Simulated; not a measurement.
Reactions of `[SiH3][PH][GaH][SiH3]`.

Computed with an electronic-structure code on PBE0-D4/def2-TZVP structures; ΔE is electronic, products minus reactants. CBS: MP2 limit from def2 TZ/QZ plus the TZ coupled-cluster correction, frozen cores. This one scheme is used for every species, atoms too. For atomizations the MP2-based limit and the directly extrapolated one differ by several kJ/mol either way, and by 10 to 25 for some Ge, Se and Sn compounds, so smaller differences from it don't rank the levels. Functionals use def2-TZVPP. B3LYP here is the variant with VWN-RPA as its local correlation; programs differ in this. No spin–orbit coupling; open shells (•) take unrestricted orbitals. Spin–orbit coupling would lower the free atoms: a little for Si; clearly for Ga. For Ga outer-core shells are correlated without core-valence functions, so the limit isn't a true one: a few kJ/mol of doubt a bond, and 10 to 20 or more in all where bonds break to atoms. Scalar relativity is left out up to krypton. One conformer a species, not always the lowest.

```csv
reaction,r2SCAN-D4 (eV),ωB97X-V (eV),B3LYP-D4 (eV),CCSD(T)/CBS(def2) (eV)
`[SiH3][PH][GaH][SiH3]` + `O[SiH](S)S` → `[SiH3][GaH][SH]` + `O[SiH](S)P[SiH3]`,-0.13,-0.13,-0.13,-0.11
`[SiH3][PH][GaH][SiH3]` + H₂S → `[SiH3][GaH][SH]` + `[SiH3]P`,-0.44,-0.45,-0.44,-0.41
`[SiH3][PH][GaH][SiH3]` + `[NH2][GaH2]` → `[SiH3]P[NH][GaH2]` + `[SiH3][GaH2]`,1.09,0.97,0.97,1.07
`[SiH3][PH][GaH][SiH3]` + `O[SiH2][O][AlH2]` → `[AlH2][O][GaH][SiH3]` + `O[SiH2]P[SiH3]`,0.86,0.83,0.88,0.92
`[SiH3][PH][GaH][SiH3]` + `[NH2][AlH2]` → `[AlH2][NH]P[SiH3]` + `[SiH3][GaH2]`,1.10,0.97,1.00,1.09
`[SiH3][PH][GaH][SiH3]` + H₂ → `[SiH3]P` + `[SiH3][GaH2]`,0.58,0.44,0.52,0.57
`[SiH3][PH][GaH][SiH3]` + `O[SiH](S)CF` → `O[SiH](S)P[SiH3]` + `F[CH2][GaH][SiH3]`,0.50,0.48,0.49,0.49
`[SiH3][PH][GaH][SiH3]` → Ga• + 8 H• + P• + 2 Si•,33.64,34.07,33.53,33.66
```

Largest T1 diagnostic: 0.015, for `[AlH2][O][GaH][SiH3]`.

Wall-clock times of runs on species here (2 to 12 atoms): PBE0-D4/def2-TZVPP single point (17 runs), 0.05 to 6 s each; r2SCAN-D4/def2-TZVPP single point (17 runs), 0.2 to 8 s each; B3LYP-D4/def2-TZVPP single point (17 runs), 0.1 to 9 s each; PBE0-D4/def2-TZVP relaxation (17 runs), 0.15 s to 2.1 min each; CCSD(T)/def2-TZVPP single point (17 runs), 0.1 s to 4.8 min each; PBE0-D4/def2-TZVP vibrational analysis (16 runs), 0.15 s to 4.1 min each. They ran on 2 to 4 threads of various AMD EPYC, Arm Neoverse and Intel Xeon processors (where recorded). Some hosts were shared, and the program was a development build.
